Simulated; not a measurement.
Which method gave which barrier?

Saddle point of C₂H₉ClSi, singlet (C₂H₇ClSi (CC[SiH2]Cl) + H₂ → SiH₃Cl ([SiH3][Cl]) + C₂H₆ (CC); bonds formed: Si1–H8, C2–H7; bonds broken: Si1–C2, H7–H8), PBE0-D4/def2-TZVP structure:

```
atom    x (Å)    y (Å)    z (Å)
 Si1  -0.6107   0.8899   0.7628
  C2   0.5213  -0.7431  -0.0002
  C3   0.2481  -0.6320  -1.4943
  H4  -1.8223   0.1098   0.4364
  H5   0.0919   1.8233  -0.1359
 Cl6  -1.5536   2.3022   2.0508
  H7   0.5500  -0.0299   1.3537
  H8   0.3340   0.5448   2.1259
  H9   0.1110  -1.6800   0.3937
 H10   1.6098  -0.7751   0.1619
 H11  -0.8257  -0.5652  -1.6964
 H12   0.7195   0.2572  -1.9199
 H13   0.6268  -1.5018  -2.0386
```

Basis: def2-TZVPP, with def2-QZVPP for the basis limit; cores frozen in the correlated methods. B3LYP uses VWN-RPA correlation. Extrapolation: Hartree–Fock as exp(−7.88 √X), correlation as X^−2.97. Four methods, as single points on the PBE0-D4 structures, gave these electronic barriers from the start structure: 250.0, 286.8, 293.5, 361.9 kJ/mol.

Problem. The methods were, in alphabetical order, B3LYP-D4, CCSD(T), HF, PBE-D4. Which gave which? (Judge from chemistry; the calculation decides.)

Solution. By the calculation: PBE-D4 250.0; B3LYP-D4 286.8; CCSD(T) 293.5; HF 361.9 kJ/mol. For comparison, CCSD(T) at an estimated basis limit (MP2 extrapolated from triple and quadruple zeta, plus CCSD(T) − MP2 in triple zeta) gives 290.0 kJ/mol.

The T1 diagnostic stays at or below 0.010.

Labels in which every atom is bracketed show which atoms are joined, not bond orders.

For scale, one of the runs: CCSD(T)/def2-TZVPP, 272 basis functions, launched by `dft run in.yaml --threads 8 --pin off --events-out ev --progress --plain --max-ram 19148MiB`. Hardware: 8 CPU threads of an Intel Xeon 6975P-C, shared host. Wall time 28 s; peak host memory 7.5 GiB.
